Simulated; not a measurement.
Cost and result up the ladder for ZnMe(iPr) (C₄H₁₀Zn) (15 atoms). The state is a singlet with charge 0. Geometry: PBE-D4/def2-SVP.

```xyz
15

C    -1.978   -1.080    2.090
C     0.429    0.705   -0.446
C     0.049    0.397   -1.902
C     1.901    0.373   -0.163
Zn   -0.780   -0.193    0.829
H    -1.674   -0.885    3.140
H    -1.980   -2.180    1.941
H    -3.023   -0.724    1.973
H     0.282    1.797   -0.275
H    -0.995    0.690   -2.142
H     0.148   -0.685   -2.139
H     0.711    0.936   -2.621
H     2.584    0.912   -0.862
H     2.210    0.648    0.867
H     2.116   -0.710   -0.290
```

The program on 4 threads of AMD EPYC 7B13 on a shared host. Times are rough, and most runs start from the orbitals of an earlier one. ωB97X-V/def2-TZVP serves as the yardstick here, not as an exact answer. Differences are given only for rows in sets of like size (and for xTB, whose basis is part of the method), since another set adds its own error. Binding counts from free atoms at the same level (C triplet, Zn singlet, H doublet; other spins of the atoms weren't run), without zero-point energy or a counterpoise term.

LC-ωPBE has ω = 0.4 bohr⁻¹. Correlated methods freeze 13 core orbitals. The rows differ in basis, and correlated rows in double-zeta sets carry the largest basis error. Another isomer (singlet) lies 0.11 eV lower at PBE0-D4/def2-TZVP; other spin states weren't run for this one.

Correlated methods converge slowly with the basis, most of all in double-zeta sets.

```tsv
level	functions	wall time
PBE-D4/def2-SVP	137	1.4 s
PBE0-D4/def2-SVP	137	1.8 s
revPBE-D4/def2-TZVP	232	2 s
PBE-D4/def2-TZVP (with forces)	232	2.4 s
LC-ωPBE/def2-TZVP	232	2.8 s
MP2/def2-TZVP	232	3.2 s
PBE0-D4/def2-TZVP	232	3.8 s
r2SCAN-D4/def2-TZVP	232	3.9 s
ωB97X-V/def2-TZVP	232	8 s
CCSD(T)/def2-SVP	137	16 s
```

Question: Estimate what each level gives for the binding energy per atom (eV).

Answer: 
```json
{"level": "PBE-D4/def2-SVP", "binding energy per atom (eV)": "3.83", "difference from ωB97X-V/def2-TZVP (eV)": "–"}
{"level": "PBE0-D4/def2-SVP", "binding energy per atom (eV)": "3.79", "difference from ωB97X-V/def2-TZVP (eV)": "–"}
{"level": "revPBE-D4/def2-TZVP", "binding energy per atom (eV)": "3.70", "difference from ωB97X-V/def2-TZVP (eV)": "-0.03"}
{"level": "PBE-D4/def2-TZVP (with forces)", "binding energy per atom (eV)": "3.78", "difference from ωB97X-V/def2-TZVP (eV)": "0.05"}
{"level": "LC-ωPBE/def2-TZVP", "binding energy per atom (eV)": "3.74", "difference from ωB97X-V/def2-TZVP (eV)": "0.01"}
{"level": "MP2/def2-TZVP", "binding energy per atom (eV)": "3.63", "difference from ωB97X-V/def2-TZVP (eV)": "-0.10"}
{"level": "PBE0-D4/def2-TZVP", "binding energy per atom (eV)": "3.74", "difference from ωB97X-V/def2-TZVP (eV)": "0.01"}
{"level": "r2SCAN-D4/def2-TZVP", "binding energy per atom (eV)": "3.74", "difference from ωB97X-V/def2-TZVP (eV)": "0.01"}
{"level": "ωB97X-V/def2-TZVP", "binding energy per atom (eV)": "3.73", "difference from ωB97X-V/def2-TZVP (eV)": "0.00"}
{"level": "CCSD(T)/def2-SVP", "binding energy per atom (eV)": "3.59", "difference from ωB97X-V/def2-TZVP (eV)": "–"}
```
